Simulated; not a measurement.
Reactions of `CO[SiH2]S`.

Calculated with an electronic-structure code (gas phase, PBE0-D4/def2-TZVP geometries, no zero-point term in ΔE). CCSD(T)/CBS is the MP2 limit (def2-TZVPP, def2-QZVPP) plus CCSD(T) − MP2 in def2-TZVPP, frozen cores. Small cases extrapolate CCSD(T) itself. Functionals use def2-TZVPP. No spin–orbit coupling; open shells (•) take unrestricted orbitals. For Se outer-core shells are correlated without core-valence functions, which leaves a few kJ/mol of doubt a bond. Scalar relativity is left out up to krypton. One conformer a species, not always the lowest.

```csv
reaction,r2SCAN-D4 (kcal/mol),CCSD(T)/CBS(def2) (kcal/mol)
`CO[SiH2]S` → CH₃OH + `[SiH]S`,63.9,62.5
`CO[SiH2]S` → `C[O]`• + `[SiH2]S`•,106.8,118.0
`CO[SiH2]S` + `S[SiH2]Cl` → `CO[SiH2]S[SiH2]Cl` + H₂S,-2.3,-2.8
`CO[SiH2]S` + NH₃ → `CO[SiH2]N` + H₂S,0.0,-0.7
`CO[SiH2]S` + H₂Se → `CO[SiH2][SeH]` + H₂S,-0.1,-0.9
```

Largest T1 diagnostic: 0.019, for `C[O]`•.

Extrapolated directly: `CO[SiH2]S` → CH₃OH + `[SiH]S`; `CO[SiH2]S` + NH₃ → `CO[SiH2]N` + H₂S.

Wall-clock times of runs on species here: PBE0-D4/def2-TZVP vibrational analysis (10 runs), 2.9 s to 2.2 min each. They ran on 2 to 4 threads of AMD EPYC 7R13 or Arm Neoverse V1 (where recorded), plus one NVIDIA H100 GPU for one of the runs. Some shared hosts and GPUs; development build.
